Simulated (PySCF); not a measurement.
**Telling isomers of C₄H₂F₂O₃ apart by NMR**

Theoretical values (PySCF): NMR shieldings at PBE0/pcSseg-1/GIAO, geometry: GFN2-xTB. In vacuum, one conformer, one averaged value for each set of equivalent atoms, no relativistic terms.

Shifts are taken against calculated references (same method and geometry level): ¹H (σ = 31.72 ppm) and ¹³C (σ = 186.93 ppm) vs TMS. Splittings of carbon signals by F and P are missing where no couplings were computed. Where no couplings were computed, multiplicities follow the n + 1 count of equivalent neighbours, and m marks all less simple cases (inequivalent or close neighbours, rings, F or P nearby). Acid and N–H amide carbonyl carbons lie up to 10 ppm further downfield in solution (hydrogen bonding). Shifts are as computed. Against solution values, carbons near 30 ppm lie about +3 ppm off and those near 130 ppm about +5 ppm. Of 1211 compounds with measured shifts, 218 miss one by over three times the rms of a fit or turn the order of signals round; such compounds aren't used in these exercises. OH and NH positions are gas-phase values without hydrogen bonding to other molecules.

(1) Tabulate the signals of `O=C1C=COC(F)(F)O1`, `O=c1occ(C(F)F)o1`, `O=C(O)C1=CC(F)(F)O1`, `O=C1OC(=O)C1C(F)F` and their relative energies.

(2) What is the quickest way to tell O=C1C=COC(F)(F)O1 from O=c1occ(C(F)F)o1?

(3) What is the quickest way to tell O=c1occ(C(F)F)o1 from O=C1OC(=O)C1C(F)F?

(4) What is the quickest way to tell O=c1occ(C(F)F)o1 from O=C(O)C1=CC(F)(F)O1?

## Answers

(1) 
```json
{"SMILES": "O=C1C=COC(F)(F)O1", "carbon types": "2×C 2×CH", "δC": "164.0, 157.2, 130.0, 104.0", "δH": "7.35 (m, 1H), 5.72 (d, 1H)", "E rel. (kcal/mol)": "0.0"}
{"SMILES": "O=c1occ(C(F)F)o1", "carbon types": "2×C 2×CH", "δC": "155.7, 148.7, 138.8, 114.3", "δH": "7.56 (m, 1H), 6.87 (m, 1H)", "E rel. (kcal/mol)": "11.0"}
{"SMILES": "O=C(O)C1=CC(F)(F)O1", "carbon types": "3×C 1×CH", "δC": "167.9, 161.1, 130.3, 127.3", "δH": "6.85 (br s, 1H), 6.61 (m, 1H)", "E rel. (kcal/mol)": "30.0"}
{"SMILES": "O=C1OC(=O)C1C(F)F", "carbon types": "2×C 2×CH", "δC": "164.7, 117.2, 67.2", "δH": "6.47 (m, 1H), 4.20 (m, 1H)", "E rel. (kcal/mol)": "3.3"}
```

Energies are electronic energies at PBE0/pcSseg-1 on these geometries, without zero-point or thermal terms, each for the one conformer computed, which needn't be the lowest.

(2) Both give the same number of carbon signals, with the same numbers of each carbon type, so the positions decide. The first has an alkene carbon bearing oxygen (CH) at 164.0 ppm, the second a unsaturated ring CH at 138.8 ppm. Their most deshielded carbons lie at 164.0 and 155.7 ppm.

(3) Count the carbon signals: 4 against 3. The first has a unsaturated ring CH at 138.8 ppm, the second an sp3 CH α to a carbonyl at 67.2 ppm. Their most deshielded carbons lie at 155.7 and 164.7 ppm. In the proton spectra the most deshielded non-exchanging signals are 7.56 (m, 1H) and 6.47 (m, 1H).

(4) Both give the same number of carbon signals, but DEPT or the intensities differ. The first has an sp3 CH bonded to 2 F, on an unsaturated ring at 114.3 ppm, the second an allylic fully substituted sp3 carbon bonded to 2 F and O (C) at 127.3 ppm. Their most deshielded carbons lie at 155.7 and 167.9 ppm. In the proton spectra the most deshielded non-exchanging signals are 7.56 (m, 1H) and 6.61 (m, 1H).

Time and hardware: 4 timed runs behind this (PBE0/pcSseg-1 NMR shielding; inputs of 11 atoms) took 27 to 32 s of wall time each, on one thread (processor not recorded).
